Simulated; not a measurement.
Two members of one family (C nanocrystals, hexagonal, H-capped), computed with an electronic-structure code in the gas phase. A negative affinity means that the extra electron isn't bound at that geometry and level; within about 0.2 eV of zero the sign isn't settled. Binding counts from free atoms in the multiplicity of their measured ground term, without zero-point energy. Sets without diffuse functions give affinities that are too small. A dash marks a value that wasn't run or was left out as unsound. The structures are stationary points that may keep the symmetry of their start. Remarks come from the PBE and PBE0 runs and from stability tests at other levels; not every state was tested. A HOMO above zero means that the electron is unbound at that level and held by the basis, or that self-interaction error raises the level; the energy of removing that electron tells which.

First: C33H36 (singlet, charge 0, PBE-D4/def2-SVP geometry).

Cartesian coordinates in Å:
```
C 0.986 -0.879 -2.799
C 1.259 0.558 -2.333
C -1.077 0.680 -3.395
C 0.040 1.479 -2.706
C 2.688 -0.343 -0.405
C 1.500 0.583 -0.796
C 1.751 2.041 -0.318
C -0.521 2.103 -1.422
C 0.531 2.956 -0.700
C 1.964 2.067 1.203
C -0.112 3.583 0.546
C -0.280 -1.391 -2.098
C -1.502 -0.471 -2.470
C 1.138 -2.325 -0.148
C 2.221 -1.460 0.532
C -0.074 -1.406 -0.559
C 0.211 0.057 -0.094
C -2.089 0.127 -1.185
C -1.018 0.986 -0.478
C 1.620 -0.871 1.828
C 0.418 0.076 1.455
C 0.693 1.544 1.886
C -1.601 1.600 0.815
C -0.530 2.456 1.505
C 0.709 -3.453 0.801
C -1.370 -1.885 0.149
C -2.581 -0.967 -0.229
C 0.092 -2.828 2.061
C 1.187 -2.011 2.759
C -1.115 -1.902 1.674
C -0.890 -0.437 2.113
C -3.199 -0.311 1.011
C -2.101 0.479 1.733
H 0.869 -0.920 -3.900
H 1.849 -1.537 -2.580
H 2.180 0.941 -2.823
H -0.751 0.303 -4.385
H -1.946 1.344 -3.588
H 0.385 2.296 -3.374
H 3.154 -0.787 -1.308
H 3.495 0.240 0.085
H 2.667 2.409 -0.830
H -1.392 2.747 -1.683
H 0.871 3.757 -1.390
H 2.843 1.460 1.489
H 2.201 3.093 1.548
H 0.576 4.299 1.039
H -1.008 4.170 0.248
H -0.490 -2.436 -2.419
H -2.286 -1.081 -2.967
H 1.572 -2.783 -1.061
H 3.084 -2.108 0.799
H -2.945 0.789 -1.450
H 2.404 -0.276 2.341
H 0.832 1.548 2.989
H -2.459 2.250 0.533
H -0.967 2.892 2.428
H 1.594 -4.066 1.075
H -0.001 -4.142 0.303
H -1.594 -2.913 -0.199
H -3.348 -1.574 -0.754
H -0.267 -3.630 2.739
H 2.061 -2.660 2.985
H 0.837 -1.616 3.733
H -2.019 -2.292 2.182
H -0.759 -0.399 3.213
H -4.019 0.375 0.707
H -3.659 -1.067 1.680
H -2.514 0.938 2.656
```

```
             level  HOMO (eV)  LUMO (eV)  gap (eV)  vertical EA (eV)  binding per atom (eV)
   PBE-D4/def2-SVP      -5.19       0.23      5.42             -1.53                   5.17
r2SCAN-D4/def2-SVP      -5.38       0.67      6.05                 –                   5.03
  PBE0-D4/def2-SVP      -6.36       1.09      7.46             -2.02                   5.11
```

Remarks: HOMO above zero (-1 doublet).

Second: C39H42 (singlet, charge 0, PBE-D4/def2-SVP geometry).

Cartesian coordinates in Å:
```
C 0.000 -1.071 -3.153
C -1.354 -0.977 -2.433
C -0.318 -3.132 -1.566
C -1.547 -2.212 -1.484
C -1.211 1.576 -2.552
C -1.426 0.344 -1.625
C -2.782 0.440 -0.881
C -1.752 -1.743 -0.019
C -2.975 -0.794 0.070
C -1.922 -2.963 0.938
C -2.835 1.744 -0.069
C -3.156 -0.315 1.520
C 1.113 -1.095 -2.095
C 0.922 -2.330 -1.142
C 1.290 1.478 -2.204
C 0.031 2.366 -2.131
C 1.090 0.221 -1.277
C -0.291 0.315 -0.554
C 0.762 -1.866 0.331
C -0.486 -0.934 0.406
C 0.557 -3.083 1.283
C -0.803 -2.990 1.991
C -0.111 2.869 -0.680
C -0.337 1.637 0.274
C -1.714 1.711 0.979
C -0.661 -0.453 1.879
C -1.904 0.475 1.931
C -0.846 -1.690 2.809
C 2.525 2.294 -1.799
C 2.186 0.187 -0.194
C 1.997 -1.038 0.755
C 2.357 2.753 -0.346
C 1.133 3.675 -0.287
C 2.168 1.518 0.608
C 0.790 1.573 1.325
C 1.869 -0.529 2.200
C 0.604 0.345 2.270
C 3.285 1.488 1.662
C 3.109 0.276 2.606
H 0.046 -1.970 -3.798
H 0.137 -0.220 -3.847
H -2.175 -0.955 -3.184
H -0.197 -3.538 -2.589
H -0.449 -4.022 -0.924
H -2.456 -2.776 -1.786
H -1.107 1.260 -3.609
H -2.097 2.242 -2.533
H -3.586 0.446 -1.649
H -3.871 -1.371 -0.247
H -1.918 -3.914 0.367
H -2.908 -2.930 1.444
H -2.728 2.624 -0.730
H -3.824 1.873 0.412
H -4.067 0.304 1.621
H -3.321 -1.171 2.199
H 2.103 -1.162 -2.594
H 1.822 -2.980 -1.193
H 1.424 1.140 -3.252
H 0.164 3.239 -2.806
H 0.624 -4.037 0.721
H 1.367 -3.128 2.039
H -0.939 -3.863 2.664
H -0.993 3.539 -0.623
H -1.733 2.648 1.579
H -2.015 0.829 2.980
H -1.804 -1.626 3.363
H -0.056 -1.715 3.587
H 2.621 3.178 -2.466
H 3.453 1.704 -1.933
H 3.172 0.091 -0.697
H 2.888 -1.702 0.687
H 3.261 3.314 -0.027
H 1.265 4.524 -0.991
H 1.015 4.126 0.720
H 0.748 2.496 1.939
H 1.775 -1.384 2.895
H 0.470 0.698 3.317
H 4.265 1.454 1.139
H 3.265 2.445 2.226
H 4.000 -0.386 2.574
H 3.001 0.606 3.661
```

Q: Estimate how these quantities change from the first to the second (second minus first).

A: 
```csv
level,Δ HOMO (eV),Δ LUMO (eV),Δ gap (eV),Δ vertical EA (eV),Δ binding per atom (eV)
PBE-D4/def2-SVP,0.10,0.08,-0.01,-0.03,0.02
r2SCAN-D4/def2-SVP,0.11,0.07,-0.04,–,0.01
PBE0-D4/def2-SVP,0.12,0.09,-0.03,-0.05,0.02
```

Remarks: HOMO above zero (-1 doublet).

Wall-clock times with 69 to 81 atoms in the input: r2SCAN-D4/def2-SVP single point (2 runs), 13 to 16 s each; PBE-D4/def2-SVP single point (6 runs), 7.5 to 22 s each; PBE0-D4/def2-SVP single point (8 runs), 4.7 to 40 s each; PBE-D4/def2-SVP relaxation (2 runs), 18 to 32 s each. They ran on one NVIDIA H100 GPU, with 2 to 5 threads of AMD EPYC 7R13. Launch command of the longest: `dft run in.yaml --threads 2 --pin off --events-out ev --progress --plain --max-ram 20480MiB --backend cuda --devices 0, --max-vram 18GiB`. This isn't a like-for-like benchmark. The hosts and some GPUs were shared, so the times are rough. The program was a development build.
